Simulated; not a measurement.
All-electron atom: the astatine ion At72+ in [Ne] 3s2 3p1.

Calculated with a radial shooting solver on a logarithmic mesh with Libxc functionals: Dirac Kohn-Sham, BLYP, spin-unpolarised, spherical densities, finite nucleus; open shells fill j = l - 1/2 first; Fermi nuclear charge, rms radius 5.5391 fm.

Energy parts (hartree):
| part | energy |
|---|---|
| total | -16212.9737 |
| kinetic | 20030.0740 |
| electron-nucleus | -37302.3023 |
| Hartree | 1243.8989 |
| exchange-correlation | -184.6443 |

Orbitals (lengths in bohr, moments of r in powers of bohr):
[
 {"orbital": "1s1/2", "occ.": "2", "eigenvalue (hartree)": "-3761.396", "<r>": "0.01528", "small-component weight": "1.06e-01"},
 {"orbital": "2s1/2", "occ.": "2", "eigenvalue (hartree)": "-870.0968", "<r>": "0.06282", "small-component weight": "2.52e-02"},
 {"orbital": "2p1/2", "occ.": "2", "eigenvalue (hartree)": "-849.4098", "<r>": "0.05127", "small-component weight": "2.52e-02"},
 {"orbital": "2p3/2", "occ.": "4", "eigenvalue (hartree)": "-751.2193", "<r>": "0.06023", "small-component weight": "2.21e-02"},
 {"orbital": "3s1/2", "occ.": "2", "eigenvalue (hartree)": "-354.4424", "<r>": "0.1527", "small-component weight": "1.00e-02"},
 {"orbital": "3p1/2", "occ.": "1", "eigenvalue (hartree)": "-347.0056", "<r>": "0.1425", "small-component weight": "9.92e-03"},
 {"orbital": "3p3/2", "occ.": "0", "eigenvalue (hartree)": "-320.2466", "<r>": "0.1558", "small-component weight": "9.09e-03"},
 {"orbital": "3d3/2", "occ.": "0", "eigenvalue (hartree)": "-311.0465", "<r>": "0.1326", "small-component weight": "8.83e-03"},
 {"orbital": "3d5/2", "occ.": "0", "eigenvalue (hartree)": "-304.9069", "<r>": "0.1367", "small-component weight": "8.63e-03"},
 {"orbital": "4s1/2", "occ.": "0", "eigenvalue (hartree)": "-190.3942", "<r>": "0.2876", "small-component weight": "5.14e-03"}
]

The highest occupied level is 3p1/2 at -9442.5 eV. The electron density at the nucleus is 3.498e+06 e/bohr^3. Summed over all electrons, <r^2> = 0.1116 bohr^2, which gives a Langevin (diamagnetic) susceptibility term of -0.0884 x 10^-6 cm^3/mol.

Run time: the calculation behind this took 0.06 s of wall time on one thread (processor not recorded).
